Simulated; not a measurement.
La, 57 electrons, occupied as [Xe] 5d1 6s2. All-electron calculation, Dirac Kohn-Sham, HCTH/407, spin-unpolarised, spherical densities, finite nucleus; open shells fill j = l - 1/2 first; Fermi nuclear charge, rms radius 4.855 fm. Program: a radial shooting solver on a logarithmic mesh with Libxc functionals.

Radial electron density D(r) = 4 pi r^2 rho(r):

r (bohr)  D(r) (e/bohr)
0.001206          3.584
0.001635          5.935
0.002233          9.780
0.003027          15.53
0.004135          24.14
0.005649          35.85
0.007656          49.65
0.01046           63.93
0.01418           73.85
0.01937           75.73
0.02646           70.06
0.03586           66.84
0.04899           77.32
0.06639           94.50
0.0907            94.06
0.1239            75.32
0.1679            75.11
0.2294            83.67
0.3109            56.51
0.4248            30.02
0.5803            34.51
0.7865            26.37
1.074             11.75
1.456             7.913
1.989             4.821
2.718             1.825
3.683            0.9046
5.032            0.4771
6.819            0.1512
9.316           0.02171
12.73         0.0006977

D(r) has 4 maxima, at r = 0.0176, 0.0773, 0.219, 0.609 bohr, and minima at 0.0342, 0.144, 0.446 bohr, inside which lie 2.03, 11.21, 28.94 electrons.

Timing: the run behind this took 0.12 s (wall time) on one thread (processor not recorded).
